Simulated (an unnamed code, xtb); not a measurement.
Pulling on the B1–H2 bond in CH7BO (SMILES B.CO) (multiplicity 1 held, fragments rigid). Energies count from the point at 1.208 Å.
Geometry at that point (charge 0, multiplicity 1):
```xyz
10

B     -1.286    -0.282    -0.600
H     -1.709    -0.752     0.430
H     -1.572     0.870    -0.785
H     -1.368    -1.002    -1.560
C      0.795     0.509     0.813
O      0.368    -0.216    -0.360
H      0.346     0.075     1.706
H      0.438     1.526     0.678
H      1.882     0.491     0.865
H      0.699    -1.123    -0.333
```

R- and RO- levels are restricted; in cc, def2 and unpolarised 6-31G sets they are followed outwards from rest. Unrestricted levels (U-) break spin symmetry where that is lower. Active spaces are followed from a long bond inwards. Levels need not reach the same state.

Frozen-core correlation.

The values were computed with the unnamed code with Gaussian orbitals; xtb for the GFN methods.  The GFN methods have no spin term and hold the electronic entropy of 300 K.

Energies in kcal/mol.

```tsv
R (Å)	GFN2-xTB	R-HF/cc-pVDZ	U-HF/cc-pVDZ	FIC-MRCISD on CASSCF(2,2)/cc-pVDZ	FIC-MRCISD+Q on CASSCF(2,2)/cc-pVDZ
0.967	21.6	25.7	25.7	___	26.7
1.087	3.2	5.5	5.5	___	6.1
1.208	0.0	0.0	0.0	0.0	0.0
1.329	3.3	2.6	2.6	1.9	2.0
1.450	9.4	9.5	9.5	8.1	8.4
1.631	20.8	23.6	23.6	21.0	21.5
1.812	33.4	38.8	38.8	34.8	35.5
2.114	53.8	63.1	62.2	55.9	56.9
2.416	71.4	84.1	74.9	72.7	73.9
2.779	87.8	105.2	81.7	86.9	88.3
3.262	102.0	127.7	84.9	___	98.8
3.866	110.6	149.5	85.9	102.0	103.6
```

Some entries are withheld; supply them.


- 1.087, FIC-MRCISD on CASSCF(2,2)/cc-pVDZ: 6.2
- 3.262, FIC-MRCISD on CASSCF(2,2)/cc-pVDZ: 97.3
- 0.967, FIC-MRCISD on CASSCF(2,2)/cc-pVDZ: 26.9

Doubts at one or more of the structures used: a restricted determinant that unrestricted orbitals would lower (R-HF/cc-pVDZ); a spin-contaminated determinant (U-HF/cc-pVDZ).
